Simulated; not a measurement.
Reaction (redistribution): `BNC` + `F[CH](F)[AlH2]` → `BC(F)F` + `C[NH][AlH2]`

Computed with an electronic-structure code on PBE0-D4/def2-TZVP structures; ΔE is electronic, products minus reactants. CBS: MP2 limit from def2 TZ/QZ plus the TZ coupled-cluster correction, frozen cores. Functionals use def2-TZVPP. Close contacts that the SMILES don't draw, and that count in the energies: Al···F 1.96 Å in `F[CH](F)[AlH2]`.

```tsv
level	ΔE (kJ/mol)
PBE	60.9
CCSD/def2-TZVPP	40.6
CCSD(T)/def2-TZVPP	47.2
CCSD/CBS(def2)	42.7
```

**Question.** What does CCSD(T)/CBS give? (Best estimate.)

**Answer.** The program gave: +49.3 kJ/mol. The listed levels differ from it by 11.6, -8.7, -2.1, -6.6 kJ/mol.

Largest T1 diagnostic among the species: 0.014.

From r2SCAN to r2SCAN0 (25 % exact exchange), in def2-TZVPP and without D4, ΔE moves by −9.1 kJ/mol. At CCSD(T), def2-SVP lies +9.1 kJ/mol from the extrapolated value and def2-TZVPP −2.0 kJ/mol.

CCSD(T)/CBS has its own doubt, a few kJ/mol and more with outer-core shells, so smaller differences from it don't rank the levels.

Wall-clock times of runs on species here (7 to 9 atoms): CCSD(T)/def2-SVP single point (4 runs), 0.6 to 2.4 s each; PBE0-D4/def2-TZVP vibrational analysis (4 runs), 28 to 86 s each. They ran on 2 to 4 threads of various AMD EPYC and Arm Neoverse processors (where recorded). Some hosts were shared, and the program was a development build.
